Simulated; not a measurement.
Po, configuration [Xe] 4f14 5d10 6s1.5 6p4.5 (fractional occupations, a model configuration).

Calculated with a radial shooting solver on a logarithmic mesh with Libxc functionals: scalar-relativistic Kohn-Sham, PBE, spin-polarised, spherical densities, finite nucleus; open shells are filled with parallel spins first (spin-orbit coupling, left out, can overturn this in heavy ions); Fermi nuclear charge, rms radius 5.5628 fm.

Energy parts (eV):
total: -603691.53
kinetic: 686652.40
electron-nucleus: -1510298.57
Hartree: 230912.26
exchange-correlation: -10957.62

Orbitals (lengths in bohr, moments of r in powers of bohr; r(90%) holds 90 % of the orbital's charge):
orbital  occ.  eigenvalue (eV)      <r^2>      <r>       <r^4>  r(90%)
1s up       1        -93211.39  0.0003356  0.01554   3.136e-07  0.0285
1s down     1        -93211.35  0.0003356  0.01554   3.136e-07  0.0285
2s up       1        -16825.30   0.005075  0.06539  0.00004479   0.102
2s down     1        -16825.28   0.005075  0.06539  0.00004479   0.102
2p up       3        -14358.41   0.004359  0.05968  0.00003776  0.0974
2p down     3        -14358.39   0.004359  0.05968  0.00003776  0.0974
3s up       1        -4084.276    0.03258   0.1687    0.001599   0.248
3s down     1        -4084.253    0.03258   0.1687    0.001599   0.248
3p up       3        -3381.558    0.03395   0.1711    0.001805   0.256
3p down     3        -3381.533    0.03395   0.1711    0.001805   0.256
3d up       5        -2685.046    0.02815   0.1551    0.001386   0.240
3d down     5        -2685.022    0.02815   0.1551    0.001386   0.240
4s up       1        -950.4585     0.1545   0.3701     0.03433   0.530
4s down     1        -950.4194     0.1545   0.3701     0.03433   0.530
4p up       3        -720.1470     0.1775   0.3954     0.04633   0.572
4p down     3        -720.1042     0.1775   0.3954     0.04632   0.572
4d up       5        -459.7769     0.1979   0.4143     0.06127   0.616
4d down     5        -459.7280     0.1979   0.4143     0.06126   0.616
4f up       7        -173.9718     0.2190   0.4290     0.09146   0.677
4f down     7        -173.9171     0.2190   0.4290     0.09141   0.677
5s up       1        -172.5861     0.7335   0.8095      0.7683    1.15
5s down     1        -172.4801     0.7333   0.8095      0.7673    1.15
5p up       3        -107.0351     0.9548   0.9209       1.341    1.32
5p down     3        -106.9171     0.9530   0.9202       1.333    1.32
5d up       5         -34.1041      1.594    1.176       4.208    1.76
5d down     5         -33.7977      1.573    1.169       4.073    1.74
6s up       1         -17.8745      4.730    2.048       34.07    2.97
6s down   0.5         -16.7136      4.719    2.043       34.29    2.98
6p up       3          -6.4360      8.717    2.755       126.6    4.12
6p down   1.5          -5.2849      9.273    2.829       149.0    4.29

The highest occupied level is 6p down at -5.285 eV. Summed over all electrons, <r^2> = 77.19 bohr^2, which gives a Langevin (diamagnetic) susceptibility term of -61.1 x 10^-6 cm^3/mol. The spin density at the nucleus is 192.9 e/bohr^3 (1s 0.1, 2s 0.4, 3s 0.3, 4s 0.0, 5s 0.6, 6s 191.5). The density falls to 0.001 e/bohr^3 at r = 4.75 bohr. The electron density at the nucleus is 3.487e+06 e/bohr^3 (large components only).

Cost: the calculation behind this took 0.2 s on one thread (processor not recorded).
